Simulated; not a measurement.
At4+, configuration [Hg] 6p1 (the NIST ground configuration). Method: non-relativistic Kohn-Sham, Tao-Mo meta-GGA, spin-polarised, spherical densities, point nucleus; open shells are filled with parallel spins first (spin-orbit coupling, left out, can overturn this in heavy ions); meta-GGA in the generalised Kohn-Sham scheme; relativity is left out, which matters for an element this heavy; computed with a radial shooting solver on a logarithmic mesh with Libxc functionals.

Normalised radial functions P(r) = r R(r), r in bohr:

r	6s up	6s down
0.002269	0.0462	0.0468
0.003552	0.0643	0.0651
0.005559	0.0828	0.0839
0.008771	0.0928	0.0940
0.01373	0.0756	0.0766
0.02149	0.0106	0.0107
0.03363	-0.0948	-0.0960
0.05264	-0.1487	-0.1506
0.08239	-0.0106	-0.0107
0.129	0.2045	0.2071
0.2018	0.0300	0.0303
0.3159	-0.3016	-0.3055
0.4944	0.1100	0.1118
0.7801	0.4239	0.4285
1.221	-0.3539	-0.3605
1.911	-0.8535	-0.8528
2.991	-0.4069	-0.4032
4.682	-0.0459	-0.0462
7.328	-0.0007	-0.0008

6s up: eigenvalue -51.800 eV, 5 radial nodes at r = 0.0226, 0.0840, 0.208, 0.459, 1.03 bohr, <r> = 2.01 bohr, 90 % of the charge inside 2.84 bohr. 6s down: eigenvalue -50.684 eV, 5 radial nodes at r = 0.0226, 0.0840, 0.208, 0.459, 1.03 bohr, <r> = 2.01 bohr, 90 % of the charge inside 2.83 bohr.

The calculation behind this took 0.36 s of wall time on one thread (processor not recorded).
